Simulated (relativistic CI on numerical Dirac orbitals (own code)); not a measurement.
## U⁶⁺: N4,5 absorption edge

Computed with this model: Dirac-Coulomb-Breit CI, separate exchange-only KLI orbitals for each configuration, QED by a radiative potential, valence Slater integrals scaled by 0.8, multiplet model of core-to-valence dipole absorption; configurations [Xe] 4f14 5d10 6s2 6p6 → [Kr] 4d9 4f14 5s2 5p6 5d10 5f 6s2 6p6; 10 K; Lorentzian 1.8 eV and Gaussian 0.5 eV FWHM. Energies are those of the free ion, without screening or charge transfer. The branching ratio is the share of the lower-energy edge in the whole absorption, uncertain by about 0.02 where the edges overlap. S is read from ⟨S²⟩ = S(S + 1).

free ion: ground-state S = 0.00, centroid 763.77 eV, branching ratio 0.648. Peaks (eV, height): 749.2 (100), 790.5 (55).

The statistical ratio of this edge is 3/5 = 0.600. Values above it arise where the holes sit mainly in the j = l + 1/2 valence subshell or the ground state has high spin; values below it where core-valence Coulomb terms move weight to the upper edge, as in nearly empty shells. At deep edges of heavy elements the radial integrals of the two core levels differ, which raises the baseline.

Strongest unbroadened transitions for free ion:

| Energy (eV) | Relative strength |
| --- | --- |
| 747.33 | 0.2 |
| 749.22 | 100.0 |
| 790.51 | 54.5 |
